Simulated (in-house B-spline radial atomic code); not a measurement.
Inner levels of hassium as electrons are removed. A shift is the extra binding of the orbital against the neutral atom ([Rn] 5f14 6d6 7s2). Computed with a radial B-spline atomic code at the basis-set limit: non-relativistic Hartree-Fock, average of the configuration, point nuclei.

This level leaves out relativity, spin-orbit splitting included, which matters for heavy ions.

```
  ion      configuration  shift of 3p (eV)  shift of 3s (eV)  shift of 2p (eV)  radius of 3p (bohr)  radius of 3s (bohr)  radius of 2p (bohr)  Σ<r²> (bohr²)  change of density at nucleus (bohr⁻³)
Hs65+           [Kr] 4d7           3642.09           3626.41           3787.19              0.13288              0.14073             0.048968         1.5152                                 219.57
Hs66+           [Kr] 4d6           3752.26           3735.29           3911.53              0.13274               0.1406             0.048959         1.4323                                 353.01
Hs67+           [Kr] 4d5           3863.22           3844.94           4036.94               0.1326              0.14047             0.048951         1.3508                                  488.2
Hs68+           [Kr] 4d4           3974.96           3955.34           4163.41              0.13246              0.14034             0.048943         1.2705                                 625.14
Hs69+           [Kr] 4d3           4087.48           4066.49           4290.95              0.13232              0.14021             0.048934         1.1916                                  763.8
Hs70+           [Kr] 4d2           4200.78           4178.39           4419.54              0.13218              0.14007             0.048925         1.1139                                 904.19
Hs71+           [Kr] 4d1           4314.86           4291.04           4549.18              0.13203              0.13993             0.048916         1.0374                                1046.32
Hs72+  [Ar] 3d10 4s2 4p6           4429.71           4404.44           4679.89              0.13189              0.13979             0.048907        0.96219                                1190.19
Hs73+  [Ar] 3d10 4s2 4p5           4539.03           4513.18           4805.09              0.13189              0.13967               0.0489        0.88114                                1340.21
Hs74+  [Ar] 3d10 4s2 4p4           4648.95            4622.5           4931.11              0.13178              0.13955             0.048891        0.80109                                1491.76
Hs75+  [Ar] 3d10 4s2 4p3           4759.45            4732.4           5057.95              0.13167              0.13943             0.048883        0.72202                                1644.86
Hs76+  [Ar] 3d10 4s2 4p2           4870.55           4842.87           5185.59              0.13156              0.13931             0.048874        0.64393                                1799.53
Hs77+  [Ar] 3d10 4s2 4p1           4982.23           4953.91           5314.05              0.13145              0.13919             0.048865        0.56679                                1955.75
Hs78+      [Ar] 3d10 4s2            5094.5           5065.53           5443.31              0.13133              0.13907             0.048855        0.49059                                2113.53
Hs79+      [Ar] 3d10 4s1           5205.29           5172.54           5568.86              0.13123              0.13908             0.048847        0.41238                               -2000.32
Hs80+          [Ar] 3d10           5316.62           5280.06           5695.14              0.13113                0.139             0.048839        0.33504                               -6175.06
Hs81+           [Ar] 3d9           5499.74           5458.88           5945.96              0.13064              0.13853             0.048803        0.31784                               -5874.31
Hs82+           [Ar] 3d8           5684.05           5638.77           6198.74              0.13016              0.13807             0.048767        0.30096                               -5570.01
Hs83+           [Ar] 3d7           5869.52           5819.73           6453.47              0.12967              0.13762             0.048731         0.2844                               -5262.15
Hs84+           [Ar] 3d6           6056.17           6001.75           6710.15               0.1292              0.13716             0.048694        0.26814                               -4950.73
Hs85+           [Ar] 3d5           6243.99           6184.84           6968.77              0.12872              0.13671             0.048656        0.25217                               -4635.75
```

Timing: 22 timed runs behind this took 0.03 to 0.13 s of wall time each (median 0.06 s), on one thread (processor not recorded).
